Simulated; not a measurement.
Values are calculated unless marked as measured or tabulated.
Ho4+, configuration [Xe] 4f9. Code: a radial shooting solver on a logarithmic mesh with Libxc functionals. Model: scalar-relativistic Kohn-Sham, SCAN, spin-polarised, spherical densities, finite nucleus; open shells are filled with parallel spins first (spin-orbit coupling, left out, can overturn this in heavy ions); meta-GGA in the generalised Kohn-Sham scheme; Fermi nuclear charge, rms radius 5.2022 fm.

Normalised radial functions P(r) = r R(r), r in bohr:

```
   r/bohr * 4f up (the largest magnitude, 1.17, reaches the edge; | marks zero)
 0.001133 *
 0.001717 *
 0.002582 *
 0.003914 *
 0.005934 *
 0.008995 *
  0.01363 *
   0.0205 *
  0.03108 *
  0.04712 |*
  0.07142 | *
   0.1083 |     *
   0.1641 |               *
   0.2468 |                               *
   0.3741 |                                                 *
   0.5672 |                                                      *
   0.8597 |                                         *
    1.303 |                      *
     1.96 |        *
    2.971 | *
    4.504 *
```

4f up: eigenvalue -57.931 eV, 0 radial nodes, <r> = 0.736 bohr, 90 % of the charge inside 1.23 bohr.

Cost: the run behind this took 0.24 s on one thread of Arm Neoverse V2. The host was shared with other jobs, which can slow a run.
